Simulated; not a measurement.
Results of a calculation; reference values are marked as such.
Question: Species: Db II. Configuration: [Rn] 5f14 6d2 7s2 (the NIST ground configuration). Code: a radial shooting solver on a logarithmic mesh with Libxc functionals. Model: Dirac Kohn-Sham, PBE, spin-unpolarised, spherical densities, finite nucleus; open shells fill j = l - 1/2 first; Fermi nuclear charge, rms radius 5.96 fm (estimated from 0.836 A^(1/3) + 0.57 fm). Some entries of the table are withheld. Estimate them.

| orbital | occ. | eigenvalue (eV) | <1/r> (bohr^-1) |
|---|---|---|---|
| 1s1/2 | 2 | -161083.2 | 159.1 |
| 2s1/2 | 2 | -31743.76 | 41.68 |
| 2p1/2 | 2 | -30823.26 | 41.91 |
| 2p3/2 | 4 | -23251.81 | 26.61 |
| 3s1/2 | 2 | -8345.549 | 14.85 |
| 3p1/2 | 2 | -7906.994 | (1) |
| 3p3/2 | 4 | -6103.637 | (2) |
| 3d3/2 | 4 | -5416.058 | 10.65 |
| 3d5/2 | 6 | -5084.144 | 9.961 |
| 4s1/2 | 2 | -2293.408 | 6.357 |
| 4p1/2 | 2 | -2084.406 | 6.262 |
| 4p3/2 | 4 | -1584.295 | 4.873 |
| 4d3/2 | 4 | -1256.664 | 4.703 |
| 4d5/2 | 6 | -1170.759 | 4.459 |
| 4f5/2 | 6 | -739.2889 | 4.233 |
| 4f7/2 | 8 | -714.7571 | 4.142 |
| 5s1/2 | 2 | (3) | 2.910 |
| 5p1/2 | 2 | -465.8396 | 2.802 |
| 5p3/2 | 4 | -330.7236 | 2.263 |
| 5d3/2 | 4 | -200.1634 | 2.048 |
| 5d5/2 | 6 | -180.4770 | 1.947 |
| 6s1/2 | 2 | (4) | (5) |
| 6p1/2 | 2 | -62.9538 | 1.107 |
| 6p3/2 | 4 | -40.2478 | 0.8729 |
| 5f5/2 | 6 | -33.1714 | 1.485 |
| 5f7/2 | 8 | -29.8388 | 1.442 |
| 7s1/2 | 2 | -13.1834 | (6) |
| 6d3/2 | 2 | -11.1859 | 0.5796 |
| 6d5/2 | 0 | -9.8659 | 0.5367 |

Answer: 
(1) 3p1/2 <1/r> (bohr^-1): 14.82
(2) 3p3/2 <1/r> (bohr^-1): 10.75
(3) 5s1/2 eigenvalue (eV): -555.2795
(4) 6s1/2 eigenvalue (eV): -91.3827
(5) 6s1/2 <1/r> (bohr^-1): 1.228
(6) 7s1/2 <1/r> (bohr^-1): 0.4322

Run time: the calculation behind this took 0.2 s on one thread (processor not recorded).
